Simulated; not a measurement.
Born–Oppenheimer molecular dynamics of C2H6SSi2 (11 atoms, charge 0, multiplicity 1). It starts from a relaxed structure.

Theory: RKS B3LYP-D4/STO-3G.

```yaml
ensemble: NVT, Langevin thermostat
time_step: 0.5 fs
steps_asked: 166
set_temperature: 400 K
friction: 0.01 /fs
seed: 129455
```

Frames 0.5 fs apart, positions in Å, forces in eV/Å.

Velocities at 30.0 fs (Å/ps):

```
C 7.67 -8.49 1.80
C -0.28 -4.61 -4.38
Si -1.08 1.81 3.81
Si -0.53 -1.68 -6.32
S -1.70 2.04 1.77
H 13.44 -4.11 28.02
H -4.48 -4.15 -34.74
H 18.05 3.39 17.38
H 8.95 -20.72 12.59
H -2.04 -4.70 -23.42
H 24.04 3.73 -11.44
```

```xyz
11
Properties=species:S:1:pos:R:3:forces:R:3 time_fs=30.0 energy_less_start_eV=0.273 T=329
C -0.832 1.943 0.572 1.20 -1.32 -1.26
C -0.287 0.822 -0.013 -0.51 0.99 2.40
Si 0.369 -0.777 0.869 -1.63 0.78 -0.69
Si 0.627 -1.435 -1.240 0.41 -0.57 -1.96
S -0.277 0.478 -1.748 0.12 -0.34 -0.65
H -0.738 2.105 1.655 -0.28 0.10 -0.18
H -1.228 2.759 -0.062 0.00 -0.16 0.50
H -0.793 -1.372 1.531 0.56 -0.07 0.00
H 1.503 -0.733 1.714 0.63 0.18 0.65
H 1.933 -1.570 -1.952 -0.69 0.10 0.81
H -0.172 -2.543 -1.785 0.19 0.31 0.39
11
Properties=species:S:1:pos:R:3:forces:R:3 time_fs=30.5 energy_less_start_eV=0.283 T=332
C -0.828 1.939 0.573 0.99 -0.80 -1.08
C -0.287 0.820 -0.015 -0.43 0.89 2.48
Si 0.369 -0.776 0.871 -1.32 0.74 -0.68
Si 0.626 -1.435 -1.244 0.56 -0.41 -1.85
S -0.278 0.479 -1.747 0.12 -0.38 -0.72
H -0.731 2.102 1.670 -0.34 0.06 -0.73
H -1.230 2.757 -0.080 0.18 -0.48 0.88
H -0.784 -1.371 1.540 0.44 -0.11 0.02
H 1.508 -0.743 1.722 0.46 0.20 0.50
H 1.932 -1.572 -1.962 -0.72 0.13 0.85
H -0.160 -2.540 -1.790 0.04 0.16 0.33
11
Properties=species:S:1:pos:R:3:forces:R:3 time_fs=31.0 energy_less_start_eV=0.304 T=342
C -0.824 1.934 0.573 0.79 -0.31 -0.86
C -0.287 0.818 -0.015 -0.34 0.75 2.51
Si 0.368 -0.775 0.872 -0.94 0.70 -0.64
Si 0.626 -1.436 -1.248 0.71 -0.23 -1.70
S -0.279 0.480 -1.746 0.12 -0.41 -0.78
H -0.724 2.100 1.684 -0.40 0.01 -1.22
H -1.233 2.754 -0.095 0.33 -0.73 1.20
H -0.774 -1.369 1.549 0.32 -0.16 0.05
H 1.516 -0.751 1.730 0.25 0.22 0.31
H 1.930 -1.573 -1.972 -0.72 0.15 0.88
H -0.146 -2.537 -1.795 -0.12 -0.01 0.25
11
Properties=species:S:1:pos:R:3:forces:R:3 time_fs=31.5 energy_less_start_eV=0.334 T=331
C -0.820 1.929 0.574 0.59 0.12 -0.68
C -0.287 0.817 -0.016 -0.25 0.60 2.50
Si 0.367 -0.774 0.874 -0.53 0.66 -0.60
Si 0.626 -1.437 -1.252 0.83 -0.04 -1.53
S -0.280 0.481 -1.746 0.12 -0.44 -0.82
H -0.719 2.098 1.695 -0.43 -0.03 -1.59
H -1.236 2.749 -0.106 0.45 -0.91 1.44
H -0.763 -1.369 1.558 0.18 -0.20 0.09
H 1.525 -0.757 1.738 0.02 0.23 0.11
H 1.926 -1.574 -1.980 -0.69 0.18 0.90
H -0.133 -2.534 -1.800 -0.29 -0.18 0.17
11
Properties=species:S:1:pos:R:3:forces:R:3 time_fs=32.0 energy_less_start_eV=0.359 T=313
C -0.815 1.924 0.574 0.39 0.50 -0.52
C -0.286 0.815 -0.016 -0.14 0.40 2.46
Si 0.366 -0.773 0.876 -0.13 0.62 -0.58
Si 0.625 -1.438 -1.256 0.89 0.14 -1.35
S -0.281 0.482 -1.745 0.12 -0.47 -0.84
H -0.715 2.096 1.702 -0.45 -0.07 -1.82
H -1.238 2.743 -0.114 0.54 -1.01 1.59
H -0.752 -1.369 1.566 0.05 -0.25 0.14
H 1.534 -0.762 1.746 -0.21 0.25 -0.08
H 1.921 -1.576 -1.988 -0.63 0.20 0.89
H -0.121 -2.531 -1.806 -0.43 -0.33 0.11
11
Properties=species:S:1:pos:R:3:forces:R:3 time_fs=32.5 energy_less_start_eV=0.370 T=292
C -0.810 1.919 0.574 0.20 0.81 -0.39
C -0.286 0.814 -0.015 -0.02 0.17 2.37
Si 0.365 -0.771 0.878 0.21 0.57 -0.56
Si 0.625 -1.439 -1.260 0.90 0.30 -1.16
S -0.282 0.483 -1.744 0.12 -0.50 -0.86
H -0.713 2.095 1.704 -0.45 -0.09 -1.89
H -1.240 2.733 -0.118 0.57 -1.00 1.64
H -0.742 -1.370 1.575 -0.05 -0.28 0.16
H 1.542 -0.766 1.753 -0.39 0.27 -0.24
H 1.916 -1.577 -1.993 -0.54 0.21 0.87
H -0.111 -2.530 -1.812 -0.55 -0.46 0.05
11
Properties=species:S:1:pos:R:3:forces:R:3 time_fs=33.0 energy_less_start_eV=0.363 T=284
C -0.805 1.914 0.574 0.03 1.00 -0.30
C -0.287 0.813 -0.015 0.12 -0.08 2.26
Si 0.364 -0.769 0.880 0.47 0.50 -0.57
Si 0.625 -1.439 -1.264 0.87 0.44 -0.97
S -0.283 0.484 -1.744 0.13 -0.53 -0.85
H -0.713 2.093 1.701 -0.42 -0.10 -1.82
H -1.242 2.720 -0.118 0.55 -0.89 1.59
H -0.734 -1.371 1.584 -0.13 -0.30 0.18
H 1.549 -0.770 1.758 -0.53 0.29 -0.36
H 1.910 -1.577 -1.996 -0.43 0.22 0.82
H -0.103 -2.528 -1.818 -0.64 -0.55 0.01
11
Properties=species:S:1:pos:R:3:forces:R:3 time_fs=33.5 energy_less_start_eV=0.340 T=300
C -0.800 1.909 0.574 -0.08 1.08 -0.25
C -0.287 0.811 -0.013 0.25 -0.31 2.13
Si 0.363 -0.768 0.882 0.69 0.43 -0.60
Si 0.624 -1.440 -1.268 0.75 0.53 -0.77
S -0.284 0.486 -1.744 0.13 -0.55 -0.83
H -0.713 2.094 1.694 -0.39 -0.10 -1.61
H -1.242 2.704 -0.115 0.48 -0.68 1.45
H -0.725 -1.371 1.593 -0.21 -0.32 0.20
H 1.554 -0.773 1.763 -0.63 0.31 -0.45
H 1.902 -1.575 -1.997 -0.28 0.22 0.75
H -0.097 -2.529 -1.824 -0.70 -0.60 -0.01
11
Properties=species:S:1:pos:R:3:forces:R:3 time_fs=34.0 energy_less_start_eV=0.310 T=343
C -0.795 1.905 0.573 -0.15 1.06 -0.21
C -0.287 0.810 -0.012 0.38 -0.57 1.96
Si 0.362 -0.766 0.884 0.88 0.36 -0.62
Si 0.624 -1.440 -1.272 0.57 0.59 -0.56
S -0.285 0.487 -1.744 0.13 -0.57 -0.79
H -0.714 2.095 1.683 -0.34 -0.09 -1.28
H -1.241 2.685 -0.109 0.34 -0.37 1.20
H -0.716 -1.371 1.603 -0.28 -0.34 0.21
H 1.558 -0.774 1.767 -0.70 0.32 -0.53
H 1.894 -1.574 -1.997 -0.09 0.21 0.65
H -0.092 -2.533 -1.830 -0.72 -0.60 -0.02
11
Properties=species:S:1:pos:R:3:forces:R:3 time_fs=34.5 energy_less_start_eV=0.283 T=364
C -0.790 1.901 0.573 -0.19 0.99 -0.17
C -0.287 0.809 -0.009 0.51 -0.85 1.74
Si 0.362 -0.765 0.886 1.02 0.27 -0.65
Si 0.623 -1.441 -1.276 0.33 0.58 -0.37
S -0.286 0.488 -1.744 0.13 -0.59 -0.74
H -0.716 2.097 1.668 -0.29 -0.07 -0.83
H -1.238 2.666 -0.100 0.16 0.01 0.87
H -0.708 -1.372 1.613 -0.33 -0.34 0.20
H 1.560 -0.774 1.772 -0.75 0.33 -0.59
H 1.886 -1.573 -1.995 0.11 0.20 0.54
H -0.089 -2.538 -1.836 -0.70 -0.54 0.01
11
Properties=species:S:1:pos:R:3:forces:R:3 time_fs=35.0 energy_less_start_eV=0.269 T=379
C -0.785 1.897 0.572 -0.20 0.85 -0.14
C -0.287 0.808 -0.006 0.65 -1.12 1.50
Si 0.361 -0.763 0.887 1.10 0.15 -0.67
Si 0.623 -1.442 -1.281 0.03 0.51 -0.19
S -0.287 0.489 -1.743 0.13 -0.60 -0.68
H -0.718 2.099 1.653 -0.22 -0.03 -0.32
H -1.236 2.647 -0.089 -0.06 0.43 0.47
H -0.701 -1.374 1.624 -0.34 -0.32 0.18
H 1.560 -0.772 1.777 -0.77 0.35 -0.64
H 1.879 -1.572 -1.991 0.32 0.18 0.41
H -0.089 -2.546 -1.843 -0.62 -0.41 0.07
11
Properties=species:S:1:pos:R:3:forces:R:3 time_fs=35.5 energy_less_start_eV=0.273 T=374
C -0.780 1.893 0.571 -0.19 0.66 -0.12
C -0.287 0.806 -0.003 0.77 -1.37 1.25
Si 0.361 -0.761 0.889 1.11 0.02 -0.69
Si 0.622 -1.443 -1.285 -0.31 0.41 -0.02
S -0.287 0.490 -1.743 0.13 -0.61 -0.61
H -0.722 2.100 1.637 -0.16 0.02 0.25
H -1.234 2.630 -0.077 -0.30 0.87 0.04
H -0.697 -1.376 1.634 -0.32 -0.29 0.13
H 1.559 -0.769 1.780 -0.77 0.35 -0.66
H 1.872 -1.571 -1.985 0.55 0.16 0.27
H -0.091 -2.554 -1.849 -0.52 -0.24 0.15
```

Of the whole run (83 fs, mean temperature of the second half 309 K): The mean temperature of the second half is 23 % below the set value. A run of 0.083 ps of so small a system gives no equilibrium averages. Limits of this set-up: minimal basis.

The run took 4.8 min on 1 thread of Arm Neoverse V2, with other jobs on the host, peak memory 0.096 GiB.
